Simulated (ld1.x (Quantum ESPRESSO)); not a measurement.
# nitrogen: excitation energies, all-electron against TM

```
Element                 : nitrogen
Generator               : ld1.x (Quantum ESPRESSO) 7.5
Type                    : norm-conserving Troullier–Martins (Kleinman–Bylander form)
Functional              : revPBE
Relativity              : non-relativistic
Frozen core             : [He]
Valence charge          : 5
Reference configuration : 2s2 2p3
Partial waves           : 2s (bound): rc 0.65 bohr; 3d channel at 0.15 Ry: rc 1.75 bohr; 2p (bound): rc 1.70 bohr
Local potential         : the p channel
Core correction         : Bessel-smoothed model core inside 0.60 bohr
```

Energies are relative to the spin-unpolarised reference configuration 2s2 2p3; without spin polarisation the order of configurations can differ from experiment. The frozen-core shift is the all-electron ΔE with the core orbitals held at their reference shape minus the fully relaxed ΔE.

```
valence configuration  charge  ΔE all-electron (eV)  error AE − PS (meV)  frozen-core shift (meV)
              2s2 2p2      +1                13.541                 +5.6                     +0.1
              2s2 2p1      +2                42.331                 +152                     +2.0
              2s2 2p0      +3                89.308                 +858                      +11
              2s1 2p0      +4               167.101                +1504                      +34
              2s1 2p4       0                11.564                 +2.6                     +0.3
            2s2 2p3.3    -0.3                -1.604                 -0.6                      0.0
            2s2 2p2.5    +0.5                 5.069                 -0.7                      0.0
```

Levels in the configuration 2s2 2p2.5:

```
level  all-electron (eV)  pseudo (eV)
   2s            -25.136      -25.158
   2p            -13.394      -13.393
```

Time and hardware: the calculation behind this took 1.3 s on one thread (processor not recorded).
